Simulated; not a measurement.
Cl4Si, charge +1, doublet, at a GFN2-xTB geometry (a state made from the parent by changing its charge; the spin is typed, not shown lowest); MP2/STO-3G run with an electronic-structure code.

A correct input:

The program was given this input:
Input:
```yaml
crystal:
  periodic: [false, false, false]
  atoms:
    - {symbol: Cl, position_ang: [-1.19164925, -1.22169610, -1.09532000]}
    - {symbol: Si, position_ang: [0.00000000, 0.00000000, 0.00000000]}
    - {symbol: Cl, position_ang: [-0.80538680, 1.86034115, 0.05270798]}
    - {symbol: Cl, position_ang: [0.15581167, -0.72287919, 1.88824352]}
    - {symbol: Cl, position_ang: [1.84122437, 0.08423415, -0.84563150]}
basis:
  gaussian:
    orbitals: STO-3G
total_charge: 1
magnetization: {spin_polarized: true, initial_magnetization: 1}
correlation: {method: mp2}
```

It converges to -2103.77145 Eh.

Edit:
```diff
   gaussian:
-    orbitals: STO-3G
+    orbital: STO-3G
 total_charge: 1
```

### Question
What happens when this is run?

### Answer
A key is misspelt. The program stops before any SCF cycle: `Error: YAML parse error: error: line 11 column 5: unknown field 'orbital', expected one of orbitals, fitting, final_grid, nuclear_model, ghost_atoms, point_charges, symmetry_tolerance_ang, pivot_positions_ang, initial_orbitals, maximum_overlap, occupation`.

Edit:
```diff
 crystal:
-  periodic: [false, false, false]
+  periodic: [true, true, true]
   atoms:
```

### Question
Predict the outcome of the edited job.

### Answer
periodic was left true beside a Gaussian basis. The program stops before any SCF cycle: `Error: YAML parse error: error: line 2 column 3: crystal: missing field 'lattice' (a structure is typed as 'lattice' and 'atoms', a molecule's as 'atoms' in Å alone, or read from a run's directory, 'checkpoint')`.

Edit:
```diff
     orbitals: STO-3G
-total_charge: 1
+total_charge: 1.5
 magnetization: {spin_polarized: true, initial_magnetization: 1}
```

### Question
What does the program do after this edit?

### Answer
The charge isn't a whole number. The program stops before any SCF cycle: `Error: invalid value for 'total_charge': a molecule in open space takes a whole number`.

Edit:
```diff
 correlation: {method: mp2}
+accuracy: tight
```

### Question
Predict the outcome of the edited job.

### Answer
accuracy has a value that isn't offered. The program stops before any SCF cycle: `Error: YAML parse error: error: line 15 column 1: unknown variant 'tight', expected one of low, medium, high`.
